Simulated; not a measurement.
C2H6AlN can be A, `[NH2][Al]1[CH2][CH2]1`, or B, `C=[C](N)[AlH2]`.

Isolated molecules relaxed with PBE0-D4/def2-TZVP; ΔE leaves out vibrations. CCSD(T)/CBS adds triple-zeta CCSD(T) − MP2 to the extrapolated MP2 energy (def2 sets, frozen cores). Functionals use def2-TZVPP. B3LYP here is the variant with VWN-RPA as its local correlation; programs differ in this. Each species was taken in one conformer, which may not be the lowest.

Which isomer does CCSD(T)/CBS put lower? Give the gap. (An estimate is asked.)

The program gave: A, by 13.2 kcal/mol.

Give E(B) − E(A) in kcal/mol with B3LYP, CCSD(T)/def2-SVP, PBE-D4, r2SCAN-D4, B3LYP-D4, CCSD(T)/def2-TZVPP, HF/def2-TZVPP. (Best estimate.)

The calculation gave: B3LYP 9.8, CCSD(T)/def2-SVP 8.4, PBE-D4 11.6, r2SCAN-D4 13.3, B3LYP-D4 9.0, CCSD(T)/def2-TZVPP 12.8, HF/def2-TZVPP 5.3. None reverses the order clearly.

Does the order hold for the free energy at 298.15 K (harmonic terms from PBE0-D4)? (Best estimate.)

The program gave: Yes: G(B) − G(A) = +9.4 kcal/mol, for one conformer each.

Largest T1 diagnostic: 0.012.

In def2-TZVPP, CCSD(T) changes the Hartree–Fock value by +7.5 kcal/mol (the triples alone add −0.1 kcal/mol) and MP2 changes it by +10.2 kcal/mol. From BLYP to BHLYP (50 % exact exchange), in def2-TZVPP and without D4, E(B) − E(A) moves by +1.5 kcal/mol.

Wall times of runs on species here (10 atoms): PBE-D4/def2-TZVPP single point (2 runs), 2.1 to 3.3 s each; PBE0-D4/def2-TZVPP single point (2 runs), 2.3 to 3.4 s each; PBE0-D4/def2-TZVP relaxation (2 runs), 17 to 33 s each; PBE0-D4/def2-TZVP vibrational analysis (2 runs), 1.8 to 2.6 min each. They ran on 2 threads of Arm Neoverse V1 or Intel Xeon Platinum 8488C. The hosts were shared, so the times are rough. The program was a development build.
